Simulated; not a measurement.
Consider the ligand exchange at the In–C bond: `C#[C][In]([CH3])[I]` + HCl → `[CH3][In]([Cl])[I]` + `C#C`.

Program: an electronic-structure code. Geometries: PBE0-D4/def2-TZVP. ΔE: electronic, gas phase. CCSD(T)/CBS adds triple-zeta CCSD(T) − MP2 to the extrapolated MP2 energy (def2 sets, frozen cores). This one scheme is used for every species. DFT in def2-TZVPP. B3LYP here is the variant with VWN-RPA as its local correlation; programs differ in this. HSE06 is defined as in plane-wave codes. Elements past krypton have def2 core potentials. For I, In outer-core shells are correlated without core-valence functions, which leaves a few kJ/mol of doubt a bond.

```csv
level,ΔE (kJ/mol),difference from CCSD(T)/CBS
PBE-D4,-97.1,-3.0
B3LYP-D4,-101.6,-7.5
BHLYP-D4,-103.7,-9.6
CAM-B3LYP-D4,-99.1,-5.0
ωB97M-V,-96.1,-2.0
B2PLYP,-97.3,-3.2
revPBE,-98.0,-3.9
r2SCAN,-101.2,-7.1
B3LYP,-102.9,-8.8
HSE06,-98.7,-4.6
LC-ωPBE,-94.2,-0.1
HF/def2-TZVPP,-107.3,-13.2
CCSD/def2-TZVPP,-87.6,6.5
CCSD(T)/def2-TZVPP,-85.3,8.8
SCS-MP2/def2-QZVPP,-91.6,2.5
HF/CBS(def2),-107.4,-13.3
CCSD(T)/CBS,-94.1,0
```

Largest T1 diagnostic among the species: 0.013.

Leaving LDA and LC-ωPBE aside and taking each functional with its dispersion term where it has one, the values, not all of them listed here, spread over 9.9 kJ/mol, from BHLYP-D4 to PBE-QIDH. LDA lies +3.6 kJ/mol from PBE without D4. In def2-TZVPP, CCSD(T) changes the Hartree–Fock value by +22.0 kJ/mol (the triples alone add +2.3 kJ/mol) and MP2 changes it by +21.8 kJ/mol.

CCSD(T)/CBS has its own doubt, a few kJ/mol and more with outer-core shells, so smaller differences from it don't rank the levels.

Wall-clock times of runs on species here (2 to 9 atoms): PBE-D4/def2-TZVPP single point (4 runs), 0.25 to 2.9 s each on 2 to 4 threads; LC-wPBE/def2-TZVPP single point (2 runs), 2.7 to 3.1 s each on 4 threads; wB97M-V/def2-TZVPP single point (4 runs), 0.8 to 14 s each on 2 to 4 threads; CCSD(T)/def2-TZVPP single point (4 runs), 0.25 s to 6.4 min each on 2 to 4 threads. They ran on Arm Neoverse V1 or Arm Neoverse V2 (where recorded). Some hosts were shared, and the program was a development build.
